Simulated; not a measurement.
Consider the substitution at a C–Si bond: `FC[SiH2]CF` + `O[SiH3]` → `FCO[SiH3]` + `FC[SiH3]`.

Computed with an electronic-structure code on PBE0-D4/def2-TZVP structures; ΔE is electronic, products minus reactants. CCSD(T)/CBS is the MP2 limit (def2-TZVPP, def2-QZVPP) plus CCSD(T) − MP2 in def2-TZVPP, frozen cores. Functionals use def2-TZVPP. One conformer a species, not always the lowest.

`FC[SiH2]CF`:

```xyz
11

F     0.512   -1.727    1.284
C     1.041   -1.168    0.123
Si   -0.283   -0.126   -0.738
C    -0.831    1.262    0.424
F     0.259    2.073    0.730
H     1.402   -1.981   -0.516
H     1.902   -0.552    0.403
H     0.299    0.444   -1.982
H    -1.466   -0.966   -1.064
H    -1.609    1.888   -0.024
H    -1.226    0.854    1.361
```

`O[SiH3]`:

Cartesian coordinates in Å:
```
O -1.158 -0.390 0.387
Si 0.256 0.166 -0.252
H -1.128 -0.797 1.253
H 0.870 1.217 0.604
H -0.092 0.733 -1.575
H 1.252 -0.929 -0.417
```

`FCO[SiH3]`:

```xyz
9

F    -0.723   -1.580    0.940
C    -0.422   -1.238   -0.361
O     0.603   -0.331   -0.395
Si    0.511    1.197    0.248
H    -0.102   -2.146   -0.876
H    -1.343   -0.832   -0.800
H    -0.832    1.767   -0.047
H     1.575    1.976   -0.423
H     0.733    1.186    1.714
```

`FC[SiH3]`:

Cartesian coordinates in Å:
```
F -1.538 1.171 -0.092
C -0.169 0.957 0.030
Si 0.217 -0.897 -0.022
H 0.164 1.404 0.972
H 0.333 1.489 -0.786
H 1.690 -1.060 0.112
H -0.232 -1.474 -1.314
H -0.465 -1.590 1.100
```

```csv
level,ΔE (kJ/mol),difference from CCSD(T)/CBS
PBE-D4,29.2,-1.8
r2SCAN-D4,27.3,-3.7
PBE0-D4,28.2,-2.8
ωB97M-V,28.7,-2.3
r2SCAN,27.0,-4.0
CCSD(T)/def2-TZVPP,25.7,-5.3
HF/def2-QZVPP,13.3,-17.7
MP2/def2-QZVPP,32.6,1.6
SCS-MP2/def2-QZVPP,28.7,-2.3
HF/CBS(def2),13.3,-17.7
CCSD(T)/CBS,31.0,0
```

Largest T1 diagnostic among the species: 0.012.

In def2-TZVPP, CCSD(T) changes the Hartree–Fock value by +12.3 kJ/mol (the triples alone add +0.4 kJ/mol) and MP2 changes it by +16.2 kJ/mol.

CCSD(T)/CBS has its own doubt, a few kJ/mol and more with outer-core shells, so smaller differences from it don't rank the levels.

Wall-clock times of runs on species here (6 to 11 atoms): PBE-D4/def2-TZVPP single point (4 runs), 1.1 to 2.9 s each on 2 to 4 threads; r2SCAN-D4/def2-TZVPP single point (4 runs), 2 to 6 s each on 2 to 4 threads; B97M-V/def2-TZVPP single point (3 runs), 3.5 to 11 s each on 2 threads; MP2/def2-QZVPP single point (4 runs), 4.3 to 22 s each on 2 to 4 threads; PBE0-D4/def2-TZVP relaxation (4 runs), 6 to 45 s each on 2 to 4 threads; CCSD(T)/def2-TZVPP single point (4 runs), 5.5 s to 2.2 min each on 2 to 4 threads. They ran on Arm Neoverse V1 or Arm Neoverse V2 (where recorded). Some hosts were shared with other jobs. The program was a development build.
